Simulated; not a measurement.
Gas-phase electronic energies from the program, PBE0-D4/def2-TZVP geometries. CCSD(T)/CBS adds triple-zeta CCSD(T) − MP2 to the extrapolated MP2 energy (def2 sets, frozen cores). This one scheme is used for every species. DFT in def2-TZVPP. One conformer a species, not always the lowest.

Reaction (substitution at a C–S bond): `OC(O)(O)S` + `O[SiH3]` → `OC(O)(O)O[SiH3]` + H₂S

`OC(O)(O)S`:

```xyz
9

O     0.905    0.893    0.574
C     0.045   -0.049    0.063
O    -0.174   -0.995    1.060
O     0.619   -0.576   -1.068
S    -1.606    0.627   -0.400
H     0.550    1.200    1.415
H    -0.732   -1.687    0.690
H     1.554   -0.711   -0.863
H    -1.161    1.298   -1.473
```

`O[SiH3]`:

```xyz
6

O     1.185   -0.167   -0.459
Si   -0.301   -0.070    0.246
H     1.362    0.401   -1.209
H    -0.571    1.295    0.775
H    -0.286   -1.046    1.360
H    -1.388   -0.413   -0.712
```

`OC(O)(O)O[SiH3]`:

```xyz
12

O     1.127   -0.690   -0.784
C     0.605    0.498   -0.299
O     0.786    1.453   -1.288
O     1.259    0.804    0.874
O    -0.738    0.417   -0.003
Si   -1.425   -0.905    0.738
H     0.911   -0.736   -1.722
H     0.242    2.211   -1.054
H     2.204    0.753    0.695
H    -2.755   -0.424    1.180
H    -1.597   -2.017   -0.230
H    -0.620   -1.364    1.894
```

H₂S:

Cartesian coordinates in Å:
```
S -0.249 0.388 0.413
H 0.024 -0.925 0.418
H 0.226 0.537 -0.832
```

CCSD(T)/CBS gives -27.0 kJ/mol.

(1) Another level gave -27.5 kJ/mol. Which?
A. PBE/def2-TZVPP
B. CCSD(T)/def2-TZVPP
C. B2PLYP/def2-TZVPP
D. HF/def2-TZVPP

Largest T1 diagnostic among the species: 0.012.

Results:

(1) C. B2PLYP -27.5, CCSD(T)/def2-TZVPP -33.7, PBE -17.8, HF/def2-TZVPP -48.1 kJ/mol.

In def2-TZVPP, CCSD(T) changes the Hartree–Fock value by +14.4 kJ/mol (the triples alone add +3.0 kJ/mol) and MP2 changes it by +21.4 kJ/mol. From PBE to PBE0 (25 % exact exchange), in def2-TZVPP and without D4, ΔE moves by −7.9 kJ/mol.

CCSD(T)/CBS has its own doubt, a few kJ/mol and more with outer-core shells, so smaller differences from it don't rank the levels.

Wall times of runs on species here (3 to 12 atoms): PBE0-D4/def2-TZVPP single point (4 runs), 0.25 to 3 s each; PBE0-D4/def2-TZVP relaxation (4 runs), 0.6 to 29 s each; PBE0-D4/def2-TZVP vibrational analysis (3 runs), 2.9 to 96 s each; CCSD(T)/def2-TZVPP single point (4 runs), 0.3 s to 5.5 min each. They ran on 2 to 4 threads of Arm Neoverse V1 or Arm Neoverse V2 (where recorded). Some hosts were shared with other jobs. The program was a development build.
